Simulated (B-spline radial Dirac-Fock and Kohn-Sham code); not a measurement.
Photoemission from Hs⁶⁺ at 1000 eV, detector at θ = 60°, φ = 180°

System: Hs⁶⁺, configuration 1s2 2s2 2p6 3s2 3p6 3d10 4s2 4p6 4d10 4f14 5s2 5p6 5d10 5f14 6s2 6p6 6d2 (predicted ground configuration). Method: Dirac-Hartree-Slater photoionisation with a Latter tail; cross sections with all multipoles, angular parameters from the dipole term and its interference with E2. Computed with a radial atomic solver. Thresholds are orbital energies of the model. For linearly polarised light dσ/dΩ = σ/(4π) [1 + β P₂(cos θ) + (δ + γ cos²θ) sin θ cos φ], with θ from the polarisation vector and φ the angle between the beam and the projection of the electron momentum on the plane normal to the polarisation. The dipole factor is 1 + βP₂ and the non-dipole term is the rest of the bracket. Open shells are filled statistically over j.

```csv
subshell,threshold (eV),σ (kb),β,γ,δ,dipole factor,non-dipole term,dσ/dΩ (kb/sr)
4f5/2,951.8,1510,0.92,0.00,-0.002,0.885,+0.001,106
4f7/2,922.1,2110,0.66,-0.01,-0.003,0.917,+0.005,155
5s,727.8,19.8,0.11,0.30,0.026,0.986,-0.087,1.41
5p1/2,631.4,13.3,0.02,0.04,0.080,0.997,-0.079,0.973
5p3/2,462.9,80.6,0.33,0.19,0.071,0.959,-0.102,5.50
5d3/2,320.8,78.4,0.08,0.17,0.091,0.989,-0.114,5.46
5d5/2,296.3,131,0.73,0.29,0.049,0.909,-0.106,8.35
5f5/2,130.6,165,0.74,-0.01,0.000,0.907,+0.002,12.0
5f7/2,125.8,215,0.81,-0.03,0.003,0.899,+0.003,15.4
6s,186.5,5.85,0.54,0.52,0.014,0.932,-0.124,0.376
6p1/2,152.9,3.41,0.13,0.46,0.022,0.983,-0.118,0.235
6p3/2,118.7,17.8,0.63,0.31,0.032,0.921,-0.094,1.17
6d3/2,78.04,2.49,0.34,0.24,0.043,0.957,-0.090,0.172
6d5/2,74.58,4.00,0.95,0.30,0.019,0.882,-0.080,0.255
```
